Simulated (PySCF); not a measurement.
**Vertical ionisation of several complexes**

Computed with PySCF 2.14.0, PBE0, def2-SVP on the ligands and scalar-relativistic core potentials on the metal (def2; Stuttgart 1997 for actinides; CRENBL for Ra), no spin-orbit coupling, vacuum. One electron is taken off at the relaxed geometry; the lower of the one or two spin states computed is given. Charges are Mulliken's.

The compounds:

```json
{"compound": "Pb(CH3)(OH)", "state": "singlet", "point group": "C1, nearly Cs", "M–first ligand (Å)": "2.288"}
{"compound": "WF4", "state": "singlet", "point group": "D2d", "M–first ligand (Å)": "1.832"}
{"compound": "LaH3(H2O)", "state": "singlet", "point group": "Cs", "M–first ligand (Å)": "2.147"}
{"compound": "Pb(NH2)4", "state": "singlet", "point group": "S4", "M–first ligand (Å)": "2.154"}
{"compound": "Hg(OCH3)2", "state": "singlet", "point group": "C2", "M–first ligand (Å)": "1.968"}
{"compound": "Hf(SH)4", "state": "singlet", "point group": "S4", "M–first ligand (Å)": "2.431"}
```

Question: Order them by vertical ionisation energy, lowest first.
A. Pb(NH2)4
B. LaH3(H2O)
C. Pb(CH3)(OH)
D. Hf(SH)4
E. Hg(OCH3)2
F. WF4

Answer: B (8.09 eV), C (8.30 eV), A (8.58 eV), E (9.15 eV), D (9.55 eV), F (9.65 eV).

Question: What are the other results?

Answer: 
```tsv
compound	ionisation energy (eV)	−ε(HOMO) (eV)	state after	change of charge on M (e)	spin on M after (e)
Pb(CH3)(OH)	8.30	6.21	doublet	0.44	0.31
WF4	9.65	7.30	doublet	0.57	1.06
LaH3(H2O)	8.09	6.07	doublet	0.40	0.08
Pb(NH2)4	8.58	6.69	doublet	0.06	-0.13
Hg(OCH3)2	9.15	7.18	doublet	0.23	-0.01
Hf(SH)4	9.55	7.86	doublet	0.06	-0.17
```

One start shape was tried for each compound. Distances are means of the shortest metal–ligand contacts. Open shells may have lower solutions than those found. Not shown here to be minima: Hg(OCH3)2. Unstable modes were found for Pb(NH2)4. Where the spin on M lies well between 0 and 1 the hole is shared, which such functionals overdo.

Run times: 18 timed runs behind this (inputs of 5 to 13 atoms) took 1.6 s to 2.9 min of wall time each (median 13 s), on 2 threads of various Arm Neoverse processors. The hosts were shared with other jobs.
